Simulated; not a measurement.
A set of 12 reactions (redistribution), with CCSD(T)/CBS values in kJ/mol:

```csv
reaction,ΔE
`OBB[SiH3]` + `C/C=[CH]/[AlH2]` → `[AlH2]/[CH]=C/B[SiH3]` + `CBO`,-70.4
`[Br][Al]1[CH2][CH2]1` + `BOC[SiH2]C` → `[CH3][Al]1[CH2][CH2]1` + `BOC[SiH2]Br`,58.7
`BCBO` + `BO[SiH2]N` → `BO[SiH2]B` + `NCBO`,184.4
`P[SiH]1CS1` + `C[Si](N)(F)Cl` → `Cl[SiH]1CS1` + `C[Si](N)(F)P`,19.2
`C[Si](N)(F)Cl` + `Cl[SiH2]BBr` → `C[Si](F)(Cl)Br` + `NB[SiH2]Cl`,-82.3
`[F][GeH]([F])[Cl]` + `C[CH2][Ga]([F])[F]` → `C[CH2][GeH]([F])[Cl]` + `[F][Ga]([F])[F]`,4.7
`O=C=N[Si](F)(Cl)Cl` + `CC(=O)O[SiH3]` → `CC(=O)O[Si](F)(Cl)Cl` + `O=C=N[SiH3]`,3.2
`CBI` + `[F][Cd][SH]` → `BI` + `C[S][Cd][F]`,80.6
`N[SiH2]P` + `C#[C][AlH][F]` → `C#C[SiH2]N` + `[F][AlH][PH2]`,-10.2
`P[SiH]1CS1` + `C[Si](C)(C)O` → `C[SiH]1CS1` + `C[Si](C)(O)P`,3.8
`C=C[SiH](Cl)S[SiH2]Cl` + `N[Si](F)(Cl)Cl` → `C=C[SiH](N)Cl` + `F[Si](Cl)(Cl)S[SiH2]Cl`,18.0
`CB(N)Cl` + `C[S][Sn][O][SiH3]` → `CSB(C)N` + `[SiH3][O][Sn][Cl]`,-13.9
```

Gas-phase electronic energies from the program, PBE0-D4/def2-TZVP geometries. CCSD(T)/CBS adds triple-zeta CCSD(T) − MP2 to the extrapolated MP2 energy (def2 sets, frozen cores). This one scheme is used for every species. Double bonds are as drawn, so ΔE can hold a change between cis and trans. Functionals use def2-TZVPP. B3LYP here is the variant with VWN-RPA as its local correlation; programs differ in this. def2 core potentials past Kr. For Br, Cd, Ga, Ge, I, Sn outer-core shells are correlated without core-valence functions, which leaves a few kJ/mol of doubt a bond. Scalar relativity is left out up to krypton. One conformer a species, not always the lowest.

Question: Give the mean, mean absolute and largest difference (level minus CCSD(T)/CBS, kJ/mol) for: PBE-D4, r2SCAN-D4, PBE0-D4, B3LYP-D4, B2PLYP, r2SCAN, HF/def2-TZVPP, MP2/def2-TZVPP, SCS-MP2/def2-TZVPP, CCSD/def2-TZVPP, CCSD(T)/def2-TZVPP, HF/def2-QZVPP, MP2/def2-QZVPP, HF/CBS(def2). (Best estimate.)

Answer: Computed: 
```tsv
level	mean	mean absolute	largest
PBE-D4	-1.6	4.3	-14.5
r2SCAN-D4	0.7	1.8	-5.2
PBE0-D4	-0.7	2.5	-9.0
B3LYP-D4	-0.7	1.9	-6.4
B2PLYP	0.0	1.3	3.3
r2SCAN	0.8	2.0	-5.2
HF/def2-TZVPP	0.9	3.4	9.2
MP2/def2-TZVPP	0.4	3.1	10.2
SCS-MP2/def2-TZVPP	-0.2	2.2	-8.8
CCSD/def2-TZVPP	0.3	2.1	-7.3
CCSD(T)/def2-TZVPP	0.1	1.9	-7.2
HF/def2-QZVPP	0.7	3.6	8.5
MP2/def2-QZVPP	0.3	2.5	12.6
HF/CBS(def2)	0.7	3.6	8.4
```

The largest T1 diagnostic in the set is 0.016, for `C[S][Sn][O][SiH3]` (customary mark 0.02).

CCSD(T)/CBS is a level of theory with its own doubt, and the functionals carry their triple-zeta basis error, so these figures describe this set and don't rank the functionals.

Wall-clock times of runs on species here (4 to 15 atoms): PBE-D4/def2-TZVPP single point (46 runs), 0.6 to 9 s each on 2 to 4 threads, plus one NVIDIA H100 GPU for 4 of the runs; r2SCAN-D4/def2-TZVPP single point (46 runs), 1.4 to 13 s each on 2 to 4 threads, plus one NVIDIA H100 GPU for 4 of the runs; MP2/def2-QZVPP single point (43 runs), 3.3 to 35 s each on 2 to 4 threads, plus one NVIDIA H100 GPU for 6 of the runs; PBE0-D4/def2-TZVP vibrational analysis (37 runs), 7.5 s to 3.8 min each on 2 to 4 threads, plus one NVIDIA H100 GPU for 2 of the runs. They ran on various AMD EPYC, Arm Neoverse and Intel Xeon processors (where recorded). Some hosts and some GPUs were shared, so the times are rough. The program was a development build.
